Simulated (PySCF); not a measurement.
C2H7NPb, SMILES [N](C)([PbH])C (connectivity only; charge and spin as stated), neutral, multiplicity 1.

The structure is a stationary point at B3LYP-D3(BJ)/def2-SVP. The def2 effective core potentials stand for the cores of Pb; spin–orbit coupling is left out.

Two levels are set side by side: PBE/def2-TZVP (PySCF) and CAM-B3LYP/def2-TZVP (PySCF). Same geometry, gas phase. Differences are taken from unrounded values.

```json
[
 {"quantity": "orbital gap (eV)", "PBE": "2.31"},
 {"quantity": "highest occupied level (eV)", "PBE": "-4.97"},
 {"quantity": "lowest empty level (eV)", "PBE": "-2.66"},
 {"quantity": "dipole moment (D)", "PBE": "1.13"},
 {"quantity": "mean polarisability (bohr³)", "PBE": "88.5"}
]
```

Q: These are the PBE values. What does CAM-B3LYP give? (The exact figures need the calculation; the answer reports its results.)

A: 
```csv
quantity,CAM-B3LYP,PBE minus CAM-B3LYP
orbital gap (eV),6.03,-3.72
highest occupied level (eV),-7.25,2.28
lowest empty level (eV),-1.22,-1.45
dipole moment (D),1.20,-0.07
mean polarisability (bohr³),82.9,5.6
```

PBE's occupied levels lie high since its potential decays too fast outside the molecule; exact exchange lowers them and widens the gap. Loosely held outer electrons make PBE densities more polarisable. Differences between two approximate levels are no errors against the true value.

Rough cost on one machine, each run with all the roots and properties that it gave: CAM-B3LYP against PBE within a factor of 2.
